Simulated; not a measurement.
The numbers below are computed, except where a source is named.
All-electron atom: Rh V in [Kr] 4d5. Code: a radial shooting solver on a logarithmic mesh with Libxc functionals. Model: scalar-relativistic Kohn-Sham, PBE, spin-polarised, spherical densities, finite nucleus; open shells are filled with parallel spins first (spin-orbit coupling, left out, can overturn this in heavy ions); Fermi nuclear charge, rms radius 4.4945 fm.

Radial electron density D(r) = 4 pi r^2 rho(r):

r (bohr)  D(r) (e/bohr)  spin D(r)
0.003389          8.605  -0.000345
0.003914          10.77  -0.000431
0.004485          13.23  -0.000528
0.005138          16.13  -0.000642
0.005934          19.70  -0.000783
0.006798          23.57  -0.000934
0.007851          28.15   -0.00111
0.008995          32.85   -0.00129
0.01031           37.77   -0.00149
0.0119            43.01   -0.00169
0.01363           47.70   -0.00188
0.01575           52.01   -0.00207
0.01804           55.10   -0.00223
0.02067           56.93   -0.00236
0.02387           57.30   -0.00248
0.02735           56.21   -0.00254
0.03158           53.92   -0.00246
0.03618           51.39   -0.00202
0.04146           49.45  -0.000741
0.04788           49.13    0.00268
0.05485           51.19    0.00986
0.06335           55.96     0.0253
0.07258           62.03     0.0526
0.08315           67.91     0.0991
0.09603           71.64      0.179
0.11              71.08      0.291
0.126             66.25      0.442
0.1456            58.17      0.641
0.1668            50.85      0.845
0.1926            46.82       1.04
0.2207            47.90       1.14
0.2528            52.24       1.12
0.292             56.27      0.929
0.3345            55.60      0.606
0.3863            48.45      0.225
0.4426            37.45   -0.00743
0.5071            26.21     0.0606
0.5856            17.89      0.589
0.6709            14.66       1.51
0.7748            14.64       2.75
0.8877            15.23       3.83
1.017             14.55       4.48
1.175             12.04       4.51
1.346             8.766       3.93
1.554             5.434       2.92
1.78              3.043       1.92
2.04              1.505       1.09
2.356            0.6216      0.507
2.699            0.2329      0.207
3.117           0.06825     0.0642
3.571           0.01714     0.0166
4.091          0.003318    0.00327
4.725         0.0004180   0.000416

D(r) has 4 maxima, at r = 0.0229, 0.101, 0.309, 0.902 bohr, and minima at 0.0456, 0.199, 0.715 bohr, inside which lie 2.02, 11.08, 29.12 electrons.

Run time: the run behind this took 0.25 s of wall time on one thread (processor not recorded).
